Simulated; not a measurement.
Species: Es I. Configuration: [Rn] 5f11 7s1 7p1 (not the ground configuration).

Method: non-relativistic Kohn-Sham, PBE, spin-polarised, spherical densities, point nucleus; open shells are filled with parallel spins first (spin-orbit coupling, left out, can overturn this in heavy ions); relativity is left out, which matters for an element this heavy; computed with a radial shooting solver on a logarithmic mesh with Libxc functionals.

Energy parts (eV):
part                       energy
total                  -831300.29
kinetic                 831144.55
electron-nucleus      -1972751.74
Hartree                 323683.78
exchange-correlation    -13376.89

Orbitals (lengths in bohr, moments of r in powers of bohr; r(max) is where P^2 peaks):
\begin{tabular}{lrrrr}
orbital & occ. & eigenvalue (eV) & <r^2> & r(max) \\ \hline
1s up & 1 & -116985.6 & 0.0003113 & 0.01014 \\
1s down & 1 & -116985.6 & 0.0003113 & 0.01014 \\
2s up & 1 & -20590.84 & 0.004753 & 0.05475 \\
2s down & 1 & -20590.79 & 0.004753 & 0.05475 \\
2p up & 3 & -19972.18 & 0.003483 & 0.04233 \\
2p down & 3 & -19972.15 & 0.003483 & 0.04233 \\
3s up & 1 & -5310.443 & 0.02832 & 0.1473 \\
3s down & 1 & -5309.863 & 0.02832 & 0.1473 \\
3p up & 3 & -5002.774 & 0.02573 & 0.1378 \\
3p down & 3 & -5002.240 & 0.02573 & 0.1378 \\
3d up & 5 & -4427.862 & 0.01933 & 0.1070 \\
3d down & 5 & -4427.467 & 0.01933 & 0.1070 \\
4s up & 1 & -1386.627 & 0.1240 & 0.3181 \\
4s down & 1 & -1386.409 & 0.1239 & 0.3182 \\
4p up & 3 & -1240.802 & 0.1234 & 0.3141 \\
4p down & 3 & -1240.568 & 0.1234 & 0.3142 \\
4d up & 5 & -967.8811 & 0.1202 & 0.3006 \\
4d down & 5 & -967.5996 & 0.1202 & 0.3006 \\
4f up & 7 & -586.6796 & 0.1082 & 0.2513 \\
4f down & 7 & -586.2346 & 0.1081 & 0.2513 \\
5s up & 1 & -301.5105 & 0.5050 & 0.6416 \\
5s down & 1 & -299.7116 & 0.5042 & 0.6412 \\
5p up & 3 & -242.4005 & 0.5444 & 0.6574 \\
5p down & 3 & -240.5437 & 0.5434 & 0.6568 \\
5d up & 5 & -137.6053 & 0.6579 & 0.6953 \\
5d down & 5 & -135.6477 & 0.6572 & 0.6946 \\
5f up & 7 & -14.8768 & 1.333 & 0.8132 \\
5f down & 4 & -13.0110 & 1.368 & 0.8126 \\
6s up & 1 & -40.0402 & 2.640 & 1.384 \\
6s down & 1 & -38.8571 & 2.676 & 1.391 \\
6p up & 3 & -24.0734 & 3.425 & 1.519 \\
6p down & 3 & -23.1145 & 3.478 & 1.530 \\
7s up & 1 & -4.1985 & 23.05 & 3.997 \\
7p up & 1 & -2.0813 & 36.83 & 4.888 \\
\end{tabular}

The highest occupied level is 7p up at -2.081 eV. The electron density at the nucleus is 7.021e+05 e/bohr^3. The density falls to 0.001 e/bohr^3 at r = 5.55 bohr. Spin moment in Bohr magnetons: 5. Summed over all electrons, <r^2> = 115.7 bohr^2, which gives a Langevin (diamagnetic) susceptibility term of -91.6 x 10^-6 cm^3/mol. The spin density at the nucleus is 8.437 e/bohr^3 (1s 0.011, 2s -0.237, 3s -0.521, 4s -0.024, 5s -1.749, 6s 2.432, 7s 8.526).

Run time: the run behind this took 0.4 s (wall time) on one thread (processor not recorded).
